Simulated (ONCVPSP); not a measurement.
## Scattering properties, ONCV potential for francium (Fr)

* Element: francium
* Generator: ONCVPSP 4.0.1
* Type: optimised norm-conserving Vanderbilt (ONCV)
* Functional: PBEsol
* Relativity: scalar-relativistic
* Frozen core: [Xe] 4f14 5d10
* Valence charge: 9
* Reference configuration: 6s2 6p6 7s1
* Partial waves: 6s+7s: rc 3.40 bohr, ncon 4, nbas 8, qcut 4.4 1/bohr, 2 projectors; 6p: rc 3.00 bohr, ncon 4, nbas 9, qcut 5 1/bohr, 2 projectors, debl 2.8 Ha; d scattering state at 0.07 Ha: rc 2.70 bohr, ncon 3, nbas 6, qcut 4.1 1/bohr, 2 projectors, debl 0.6 Ha
* Local potential: polynomial inside 2.10 bohr (lpopt 5, dvloc0 0 Ha)
* Core correction: Teter function, fcfact 5, rcfact 1.3

The phase is arctan(r·R′/R) of the radial function R(r), unwrapped; energies in Ha, scanned from -3 to 5 Ha. A pole is an energy at which the radial function vanishes at the test radius. The pseudo phase is shifted by a multiple of π to meet the all-electron one at the reference energy, and phase errors are pseudo minus all-electron; the curves can meet again beyond the range given. Levels narrower than the energy grid can be missing from the lists of poles.

```json
{"channel": "s", "radius (bohr)": "3.45", "reference energy (Ha)": "-0.08", "poles, all-electron": "-1.01, 1.15, 4.28", "poles, pseudo": "-1.01, 1.09, 1.78, 4.43", "unbroken range about the reference energy with phases within 0.05 rad": "below 1.4", "phase error 1 Ha above the reference energy (rad)": "-0.006"}
{"channel": "p", "radius (bohr)": "3.04", "reference energy (Ha)": "-0.45", "poles, all-electron": "-0.17, 2.76", "poles, pseudo": "-0.17, 2.76, 4.88", "unbroken range about the reference energy with phases within 0.05 rad": "below 3.8", "phase error 1 Ha above the reference energy (rad)": "-0.006"}
{"channel": "d", "radius (bohr)": "2.75", "reference energy (Ha)": "0.07", "poles, all-electron": "-2.10, 1.29", "poles, pseudo": "1.28, 3.51", "unbroken range about the reference energy with phases within 0.05 rad": "-2.0 to 2.1", "phase error 1 Ha above the reference energy (rad)": "-0.000"}
```

Note: no bound ghost flagged; GHOST(+) flagged for s at 47.1 eV, p at 133.5 eV.

Phases in the s channel:

```
E (Ha)  all-electron   pseudo
 -2.98         1.425    1.425
 -2.76         1.417    1.417
 -2.54         1.408    1.408
 -2.32         1.397    1.397
 -2.10         1.384    1.384
 -1.88         1.366    1.366
 -1.66         1.340    1.340
 -1.44         1.297    1.297
 -1.22         1.163    1.163
 -1.00        -1.611   -1.611
 -0.78        -1.821   -1.821
 -0.56        -1.937   -1.937
 -0.34        -2.129   -2.130
 -0.12        -2.646   -2.646
  0.10        -3.770   -3.771
  0.32        -4.319   -4.321
  0.54        -4.514   -4.516
  0.76        -4.612   -4.616
  0.98        -4.675   -4.682
  1.20        -4.724   -4.741
  1.42        -4.769   -4.829
  1.64        -4.820   -7.553
  1.86        -4.890   -7.895
  2.08        -5.019   -7.982
  2.30        -5.400   -8.098
  2.52        -6.815   -8.398
  2.74        -7.467   -9.765
  2.96        -7.638  -10.593
  3.18        -7.715  -10.780
  3.40        -7.760  -10.859
  3.62        -7.791  -10.905
  3.84        -7.815  -10.937
  4.06        -7.835  -10.961
  4.28        -7.854  -10.982
  4.50        -7.871  -11.002
  4.72        -7.890  -11.022
  4.94        -7.910  -11.044
```

Timing: the ONCVPSP run behind this took 5.8 s (wall time) on one thread (processor not recorded).
